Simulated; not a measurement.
# Reading a saddle point

A first-order saddle point of CH6FGa, closed shell, PBE0-D4/def2-TZVP, with one imaginary mode of 937i cm⁻¹:

Ga1  (-1.028, -0.356, -0.444)
C2  (0.921, -0.096, 0.403)
H3  (-0.934, -0.821, -1.926)
H4  (-2.092, -0.683, 0.644)
H5  (0.101, 1.050, 0.005)
F6  (-0.744, 1.670, -0.405)
H7  (1.125, 0.359, 1.375)
H8  (1.769, 0.052, -0.266)
H9  (0.882, -1.175, 0.614)
(Å)

Basis: def2-TZVPP and def2-QZVPP; cores frozen in the correlated methods. Filled d shells of the heavier atoms are correlated. The def2 sets are not built for correlating such inner shells, so the correlated values are less sure here. Extrapolation: Hartree–Fock as exp(−7.88 √X), correlation as X^−2.97.

**Question.** Which contacts change along the imaginary mode, and what lies on either side? (A judgement: the text doesn't fix the answer.)

**Answer.** The calculation gives: The step is CH₅Ga ([CH3][GaH2]) + HF → GaH₂F ([F][GaH2]) + CH₄, with the molecules in contact on both sides. Shortening one way: Ga1–F6, C2–H5; lengthening the same way: Ga1–C2, H5–F6.
| pair | one side (Å) | saddle (Å) | other side (Å) |
| --- | --- | --- | --- |
| Ga1–F6 | 2.38 | 2.05 | 1.77 |
| C2–H5 | 2.65 | 1.46 | 1.09 |
| Ga1–C2 | 1.98 | 2.14 | 2.96 |
| H5–F6 | 0.93 | 1.12 | 2.54 |

**Question.** Which side is lower, and how far does the saddle lie above each? (To be estimated.)

**Answer.** By the calculation: The side with Ga1–F6, C2–H5 short is lower by 23.82 kcal/mol; the saddle lies 35.93 kcal/mol above it and 12.11 kcal/mol above the other (CCSD(T) at an estimated basis limit (MP2 extrapolated from triple and quadruple zeta, plus CCSD(T) − MP2 in triple zeta); electronic energies).

The T1 diagnostic stays at or below 0.013.

Labels in which every atom is bracketed show which atoms are joined, not bond orders.

For scale, one of the runs: CCSD(T)/def2-TZVPP, 194 basis functions, launched by `dft run in.yaml --threads 4 --pin off --events-out ev --progress --plain --max-ram 9574MiB`. Time: 47 s of wall clock on 4 CPU threads of an Intel Xeon; the host was shared. Peak host memory: 2.3 GiB.
